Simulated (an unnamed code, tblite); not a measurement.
Cost and result up the ladder for [Cr(C6H5Me)2]+ (C14H16Cr⁺) (31 atoms). The state is a doublet with charge 1. Geometry: PBE-D4/def2-SVP.

```csv
atom,x (Å),y (Å),z (Å)
Cr1,0.146,0.098,-0.083
C2,1.233,-1.228,1.245
C3,1.481,-1.191,2.726
C4,0.082,-1.890,0.704
C5,-0.157,-1.927,-0.704
C6,0.752,-1.291,-1.600
C7,1.898,-0.618,-1.079
C8,2.132,-0.588,0.330
H9,2.100,-2.066,3.018
H10,2.033,-0.281,3.029
H11,0.538,-1.247,3.304
H12,-0.661,-2.323,1.390
H13,-1.076,-2.389,-1.090
H14,0.537,-1.262,-2.677
H15,2.566,-0.066,-1.755
H16,2.981,-0.012,0.725
C17,-1.563,1.007,-1.058
C18,-2.451,0.542,-2.178
C19,-1.870,0.693,0.307
C20,-1.029,1.134,1.374
C21,0.146,1.891,1.092
C22,0.473,2.203,-0.262
C23,-0.375,1.763,-1.323
H24,-3.224,1.314,-2.379
H25,-1.885,0.391,-3.117
H26,-2.980,-0.396,-1.923
H27,-2.735,0.052,0.529
H28,-1.253,0.831,2.407
H29,0.829,2.175,1.905
H30,1.412,2.726,-0.494
H31,-0.080,1.953,-2.365
```

The unnamed code on 2 threads of AMD EPYC 7R13 on a shared host and a share (18 GiB) of an NVIDIA H100 80GB HBM3; xTB runs through tblite. Times are rough, summed over both states, and most runs start from the orbitals of an earlier one. RPA@PBE/def2-TZVP serves as the yardstick here, not as an exact answer. Differences are given only for rows in sets of like size (and for xTB, whose basis is part of the method), since another set adds its own error. The other state is a quartet at its own geometry.

The 6-31G sets use Cartesian d functions. The xTB rows come from tblite. B3LYP takes the VWN-RPA correlation. HSE06 is defined as in plane-wave codes, on full-range PBE exchange. Correlated methods freeze 19 core orbitals; core or outer-core shells of Cr are correlated, in sets that lack core-valence functions. Single mean-field runs in def2-TZVP are fitted with def2-universal-jkfit.

Run but left out: HF/6-31G, HF/def2-TZVP, MP2/def2-TZVP (doublet: ⟨S²⟩ 1.44 to 1.52, where a pure state has 0.75).

Correlated methods converge slowly with the basis.

xTB has no spin-polarisation term.

```json
{"level": "GFN2-xTB", "functions": "81"}
{"level": "GFN1-xTB", "functions": "97"}
{"level": "B3LYP-D4/6-31G", "functions": "187", "wall time": "7.4 s"}
{"level": "PBE0-D4/def2-TZVP", "functions": "575", "wall time": "8.4 s"}
{"level": "PBE-D4/def2-TZVP (with forces)", "functions": "575", "wall time": "8.9 s"}
{"level": "HSE06-D4/def2-TZVP", "functions": "575", "wall time": "10 s"}
{"level": "CAM-B3LYP-D4/def2-TZVP", "functions": "575", "wall time": "13 s"}
{"level": "r2SCAN-D4/def2-TZVP (with forces)", "functions": "575", "wall time": "14 s"}
{"level": "BHLYP-D4/def2-TZVP", "functions": "575", "wall time": "15 s"}
{"level": "RPA@PBE/def2-TZVP", "functions": "575", "wall time": "18 s"}
```

Problem. Estimate what each level gives for the quartet − doublet (eV).

Solution. 
| level | quartet − doublet (eV) | difference from RPA@PBE/def2-TZVP (eV) | remarks |
| --- | --- | --- | --- |
| GFN2-xTB | 1.07 | -0.17 | – |
| GFN1-xTB | 1.68 | 0.44 | – |
| B3LYP-D4/6-31G | 0.50 | – | – |
| PBE0-D4/def2-TZVP | 0.76 | -0.49 | spin-contaminated (⟨S²⟩ 3.90) (quartet) |
| PBE-D4/def2-TZVP (with forces) | 1.37 | 0.12 | – |
| HSE06-D4/def2-TZVP | 0.74 | -0.51 | spin-contaminated (⟨S²⟩ 3.90) (quartet) |
| CAM-B3LYP-D4/def2-TZVP | 0.60 | -0.64 | spin-contaminated (⟨S²⟩ 3.87) (quartet) |
| r2SCAN-D4/def2-TZVP (with forces) | 1.00 | -0.25 | spin-contaminated (⟨S²⟩ 3.87) (quartet) |
| BHLYP-D4/def2-TZVP | -0.17 | -1.42 | spin-contaminated (⟨S²⟩ 0.88) (doublet), spin-contaminated (⟨S²⟩ 4.03) (quartet) |
| RPA@PBE/def2-TZVP | 1.25 | 0.00 | – |
